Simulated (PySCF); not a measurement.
# Worked example: entropy of an ideal gas

C2H4BFO2, SMILES O[C@@H]1COB1F.

Geometry optimised at PBE0-D3(BJ)/def2-SVP. The structure was generated by enumeration; whether it is a known compound was not checked. Other conformers were not sampled.

PBE0-D3(BJ)/def2-SVP run with PySCF gives the harmonic wavenumbers 149, 174, 227, 345, 459, 620, 652, 795, 910, 990, 1041, 1126, 1172, 1184, 1210, 1289, 1347, 1434, 1477, 1555, 3080, 3089, 3159, 3899 cm⁻¹ and the rotational temperatures 0.2591, 0.1606, 0.1062 K. The molar mass is 89.86 g/mol, the symmetry number 1, the spin multiplicity 1.

### Question
Work out the entropy at 298.15 K and 1 atm in the rigid-rotor, harmonic-oscillator model.

### Answer

Translation (Sackur–Tetrode at 1 atm): S = R[1.5 ln M + 2.5 ln T − 1.16487] = 164.8 J/(mol K).
Rotation: q = (√π/σ) T^1.5/√(θA θB θC) = 137000, S = R[ln q + 3/2] = 110.8 J/(mol K).
Vibration: with u = 1.4388 ν/T, each mode gives R[u/(e^u − 1) − ln(1 − e^−u)]:
| ν (cm⁻¹) | modes | u | S (J/(mol K)) |
|---|---|---|---|
| 149 | 1 | 0.72 | 11.23 |
| 174 | 1 | 0.84 | 10.01 |
| 227 | 1 | 1.10 | 7.96 |
| 345 | 1 | 1.66 | 4.97 |
| 459 | 1 | 2.21 | 3.22 |
| 620 | 1 | 2.99 | 1.74 |
| 652 | 1 | 3.15 | 1.54 |
| 795 | 1 | 3.84 | 0.88 |
| 910 | 1 | 4.39 | 0.56 |
| 990 | 1 | 4.78 | 0.41 |
| 1041 | 1 | 5.02 | 0.33 |
| 1126 | 1 | 5.43 | 0.23 |
| 1172 | 1 | 5.66 | 0.19 |
| 1184 | 1 | 5.71 | 0.18 |
| 1210 | 1 | 5.84 | 0.17 |
| 1289 | 1 | 6.22 | 0.12 |
| 1347 | 1 | 6.50 | 0.09 |
| 1434 | 1 | 6.92 | 0.07 |
| 1477 | 1 | 7.13 | 0.05 |
| 1555 | 1 | 7.50 | 0.04 |
The stiffer modes add less than 0.005 each. Sum 44.0 J/(mol K).
Spin: R ln 1 = 0.0 J/(mol K).
Total 319.7 J/(mol K); the program's own thermochemistry gives 319.7. Translation makes up 52 % and vibration 14 %. Anharmonicity, hindered rotation and orbital degeneracy are left out.
